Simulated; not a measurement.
Results of a calculation; reference values are marked as such.
Ionisation of the nobelium ion No36+, [Kr] 4d10 4f14 5s2 5p4, to No37+, [Kr] 4d10 4f14 5s2 5p3, under several functionals. Dirac Kohn-Sham, spin-unpolarised, spherical densities, point nucleus; open shells fill j = l - 1/2 first; a radial shooting solver on a logarithmic mesh with Libxc functionals.

\begin{tabular}{lrrrrrr}
functional & E(No36+) (hartree) & Exc (hartree) & IE (eV) & -e(HOMO) (eV) & <r> HOMO (bohr) & IE error (eV) \\ \hline
LDA (Slater exchange, VWN5 correlation) & -36180.0091 & -516.6531 & 1300.8 & 1280.9 & 0.5729 & +0.8 \\
SOGGA & -36189.1788 & -525.9066 & 1299.7 & 1279.9 & 0.5729 & -0.3 \\
exchange-only LDA & -36171.7132 & -508.3245 & 1298.3 & 1278.3 & 0.5732 & -1.7 \\
revPBE & -36199.2881 & -536.1002 & 1299.6 & 1279.8 & 0.5730 & -0.4 \\
exchange-only PBE & -36194.0587 & -530.8464 & 1298.3 & 1278.3 & 0.5735 & -1.7 \\
PW91 & -36200.9583 & -537.7822 & 1300.3 & 1280.4 & 0.5731 & +0.3 \\
\end{tabular}

NIST Atomic Spectra Database: 1300 eV (theoretical). Closest: SOGGA. The Delta-SCF values span 2.52 eV, the total energies 29.25 hartree. The highest occupied level is 5p3/2. Spin polarisation and multiplet splitting are left out, so open shells lie too high by an amount that depends on their filling.

Beside tabulated values, note that spin-unpolarised runs miss the spin-polarisation part of the exchange energy of open shells.

Timing: 12 timed runs behind this took 0.18 to 0.19 s of wall time each (median 0.19 s), on one thread (processor not recorded).
